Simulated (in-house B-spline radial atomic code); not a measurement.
# RPA and G0W0 on BLYP: neutral radium

Configuration [Rn] 7s2, mean-field start BLYP. Computed with an all-electron radial atomic-structure program (B-spline basis): all electrons, scalar-relativistic (spin-free one-electron X2C), finite nucleus, each spin shell either full or empty, empty states to l = 9 with an (l + 1/2)⁻⁴ tail; G0W0 by contour deformation at full frequency.

Without the two-electron picture change, the correlation of inner shells comes somewhat too large for so heavy an element.

Command:
```bash
python run_gw.py task.json out
```
Settings (radii: box in bohr, nucleus in fm):
```
Z                        88
electrons                88
configuration            [Rn] 7s2
hamiltonian              x2c
method                   b88,lyp
lmax                     9
rms_radius               5.7211
spin_polarised           False
box_radius               40
intervals                72
ion_configuration        [Rn] 7s1
```

Cost of the run: 34 s on 1 thread of Arm Neoverse N1 (shared host).

Energies (hartree):

| term | value |
| --- | --- |
| mean-field total | -24982.95596 |
| Hartree-Fock functional on these orbitals | -24974.58108 |
| direct second order | -8.9977 |
| second-order exchange | 2.2167 |
| SOSEX correction | 2.0782 |

(1) What is the RPA correlation energy, and what remains with SOSEX?

Quasi-particle levels (eV):

| level | occupied | mean field | Σx - vxc | Σc | QP weight | G0W0 |
| --- | --- | --- | --- | --- | --- | --- |
| 7s | yes | -3.121 | -1.22 | ? | ? | ? |
| 6d | no | -1.146 | 3.66 | -2.44 | 0.646 | 0.081 |

G0W0 = mean field + (Σx - vxc) + Σc, with Σc (partial-wave tail included) taken at the quasi-particle energy. Only the outer levels were computed. Levels of low weight are left out. An empty level above zero is unbound and depends on the box.

(2) Where does G0W0 put 7s?

(3) What does it cost to remove one electron (to [Rn] 7s1) by differences of total energies, each species on its own start (correlation terms add to the Hartree-Fock functional)?

Answers

(1) RPA gives -7.878 hartree (-2.44 eV per electron); RPA + SOSEX gives -5.7998, and the second-order doubles -6.781 hartree (no singles). SOSEX takes back 26 % of the RPA value.

(2) At -5.270 eV, with Σc = -0.93 eV and a quasi-particle weight of 0.697. The tabulated removal energy is 5.278 eV (NIST, measured); the calculation leaves out spin-orbit coupling, Breit and QED terms, and what these don't explain is the method's own error.

(3) BLYP 5.245 eV, Hartree-Fock functional 4.314 eV, + RPA 5.677 eV, + RPA + SOSEX 5.371 eV, + second order 6.275 eV. Tabulated: 5.278 eV (NIST, measured); the calculation leaves out spin-orbit coupling, Breit and QED terms, and what these don't explain is the method's own error.
